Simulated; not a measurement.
Neutral moscovium, 115 electrons, occupied as [Rn] 5f14 6d10 7p3 7d2 (a chosen configuration; the ground configuration is not known).

All-electron calculation, scalar-relativistic Kohn-Sham, exchange-only r2SCAN, spin-unpolarised, spherical densities, finite nucleus; meta-GGA in the generalised Kohn-Sham scheme; Fermi nuclear charge, rms radius 6.1 fm (estimated from 0.836 A^(1/3) + 0.57 fm). Program: a radial shooting solver on a logarithmic mesh with Libxc functionals.

Energy parts (eV):
total: -1372103.68
kinetic: 1862478.85
electron-nucleus: -3696987.75
Hartree: 481706.19
exchange: -19300.98

Orbitals (lengths in bohr, moments of r in powers of bohr; r(max) is where P^2 peaks; r(90%) holds 90 % of the orbital's charge):
| orbital | occ. | eigenvalue (eV) | r(max) | <r^2> | r(90%) | <1/r> |
|---|---|---|---|---|---|---|
| 1s | 2 | -207069.2 | 0.004875 | 0.0001275 | 0.0179 | 201.3 |
| 2s | 2 | -42797.26 | 0.03245 | 0.001846 | 0.0621 | 47.51 |
| 2p | 6 | -31491.88 | 0.03069 | 0.001989 | 0.0662 | 32.57 |
| 3s | 2 | -11581.64 | 0.09454 | 0.01209 | 0.152 | 16.78 |
| 3p | 6 | -8571.918 | 0.1041 | 0.01490 | 0.170 | 12.77 |
| 3d | 10 | -6844.256 | 0.08667 | 0.01283 | 0.162 | 11.41 |
| 4s | 2 | -3376.966 | 0.2100 | 0.05394 | 0.312 | 7.300 |
| 4p | 6 | -2402.933 | 0.2374 | 0.06959 | 0.356 | 5.833 |
| 4d | 10 | -1743.640 | 0.2405 | 0.07531 | 0.376 | 5.194 |
| 4f | 14 | -1146.467 | 0.2025 | 0.06769 | 0.368 | 4.817 |
| 5s | 2 | -913.1992 | 0.4182 | 0.2075 | 0.605 | 3.447 |
| 5p | 6 | -589.4566 | 0.4822 | 0.2813 | 0.707 | 2.789 |
| 5d | 10 | -345.9744 | 0.5287 | 0.3577 | 0.808 | 2.392 |
| 5f | 14 | -123.9833 | 0.5760 | 0.4975 | 0.981 | 1.974 |
| 6s | 2 | -189.2501 | 0.8198 | 0.8351 | 1.22 | 1.599 |
| 6p | 6 | -98.3719 | 0.9957 | 1.297 | 1.53 | 1.226 |
| 6d | 10 | -32.0416 | 1.243 | 2.332 | 2.10 | 0.9019 |
| 7s | 0 | -26.6229 | 1.779 | 4.385 | 2.83 | 0.6566 |
| 7p | 3 | -9.5676 | 2.464 | 9.146 | 4.15 | 0.4403 |
| 7d | 2 | -0.6036 | 4.718 | 51.07 | 10.5 | 0.1983 |

The highest occupied level is 7d at -0.604 eV. The configuration is held as typed, so some empty levels lie below it. The density falls to 0.001 e/bohr^3 at r = 5.51 bohr.

Cost: the run behind this took 0.19 s of wall time on one thread (processor not recorded).
